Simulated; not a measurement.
## Two structures, one formula

Two isomers of CH4AlOS (charge +1), singlet, relaxed at PBE0-D4/def2-TZVP (vibrations not checked).

A:

C1  (-0.298, 1.363, -0.422)
Al2  (0.343, -0.364, 0.064)
O3  (1.368, -1.528, 0.805)
S4  (0.334, -2.641, 0.079)
H5  (-0.237, 1.481, -1.507)
H6  (-1.339, 1.472, -0.109)
H7  (0.314, 2.126, 0.064)
H8  (-0.526, -2.880, 1.103)
(Å)

B:

C1  (0.581, 1.901, -0.741)
S2  (0.983, 0.516, -0.081)
O3  (-0.291, -0.321, 0.096)
Al4  (-0.673, -1.963, 0.755)
H5  (-0.437, 2.172, -1.007)
H6  (1.409, 2.585, -0.918)
H7  (-2.204, -2.226, 0.646)
H8  (0.632, -2.665, 1.249)
(Å)

Program: an electronic-structure code. Basis: def2-TZVPP. Cores are frozen in the correlated methods. B3LYP uses VWN-RPA correlation.

(1) Which structure is lower at CCSD(T), and by how much? (Judge from chemistry; the value comes from the calculation.)

T1 diagnostic: at most 0.020. The restricted Hartree–Fock reference is unstable towards an unrestricted one at one or more of these structures.

Answers

(1) By the calculation: A, by 18.73 kcal/mol (electronic energy, against the other). By their contacts, A is CH₄AlOS ([CH3][Al]1[O][SH]1), total charge +1 and B is CH₄AlOS ([CH2][S][O][AlH2]), total charge +1.

All methods give the same order:

| method | E(B) − E(A) (kcal/mol) |
| --- | --- |
| PBE-D4 | 21.34 |
| r2SCAN-D4 | 20.68 |
| PBE0-D4 | 22.03 |
| B3LYP-D4 | 17.17 |
| wB97M-V | 20.27 |
| HF | 12.11 |
| MP2 | 21.30 |
| CCSD | 18.85 |
| CCSD(T) | 18.73 |

Labels in which every atom is bracketed show which atoms are joined, not bond orders.

Wall times with 8 atoms in the input: PBE-D4/def2-TZVPP (2 runs), 2.4 to 2.5 s each; B3LYP-D4/def2-TZVPP (2 runs), 2.9 to 3.2 s each; PBE0-D4/def2-TZVPP (2 runs), 3.3 to 3.6 s each; r2SCAN-D4/def2-TZVPP (2 runs), 4.6 to 5.5 s each; wB97M-V/def2-TZVPP (2 runs), 9.5 to 12 s each; CCSD(T)/def2-TZVPP (2 runs), 56 to 76 s each. They ran on 2 threads of Arm Neoverse V1. This isn't a like-for-like benchmark. The hosts were shared, so the times are rough. The program was a development build.
